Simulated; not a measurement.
`O[Si](O)(Cl)C[Si](O)(O)Cl`. Charge 0, multiplicity 1.

Z-matrix (Å, degrees):
```
Si
O 1 1.626
Cl 1 2.082 2 108.0
O 1 1.622 2 108.5 3 118.2
C 1 1.846 2 114.2 3 -120.2
H 2 0.962 1 116.6 3 64.7
H 4 0.959 1 118.3 2 -48.1
Si 5 1.846 1 116.5 2 71.9
H 5 1.096 1 107.4 2 -50.4
H 5 1.096 1 108.8 2 -166.5
O 8 1.622 5 108.9 1 -166.6
O 8 1.626 5 114.2 1 71.9
Cl 8 2.082 5 108.0 1 -48.2
H 11 0.959 8 118.3 5 -173.0
H 12 0.962 8 116.6 5 -55.4
```

Problem. List the harmonic frequencies (cm⁻¹, unscaled) at PBE0-D4/def2-TZVP. (Best estimate.)

Solution. The calculation gave: 35, 81, 94, 144, 149, 173, 199, 213, 240, 254, 263, 309, 314, 327, 336, 361, 402, 487, 497, 684, 686, 771, 810, 819, 856, 862, 921, 934, 980, 993, 1022, 1088, 1382, 3058, 3118, 3868, 3871, 3918, 3918.

Problem. Is this a minimum?

Solution. Yes, all 39 modes are real.

Problem. Give the ideal-gas thermochemistry at 298.15 K and 1 bar (rigid rotor, harmonic oscillator; point group C2, symmetry number 2).

Solution. Zero-point energy 235.9 kJ/mol; H(298) − E = 273.1 kJ/mol; entropy 471.2 J/(mol·K), of which translation 175.5, rotation 124.2, vibration 171.5; G(298) − E = 132.6 kJ/mol. Modes under 100 cm⁻¹ are hindered rotations or soft bends, so the harmonic entropy is rough.

Problem. And at 400, 500, 600, 800 and 1000 K?

Solution. 
| T (K) | H − E (kJ/mol) | S (J/mol/K) | G − E (kJ/mol) |
| --- | --- | --- | --- |
| 400 | 295.1 | 534.5 | 81.3 |
| 500 | 319.2 | 588.2 | 25.1 |
| 600 | 345.0 | 635.3 | -36.1 |
| 800 | 400.1 | 714.4 | -171.4 |
| 1000 | 458.4 | 779.3 | -321.0 |

Wall-clock times of runs on this molecule (15 atoms): PBE0-D4/def2-TZVP relaxation, 37 s; PBE0-D4/def2-TZVP vibrational analysis, 3.8 min. They ran on one NVIDIA H100 GPU, with 3 threads (processor not recorded). Some GPUs were shared, and the program was a development build.
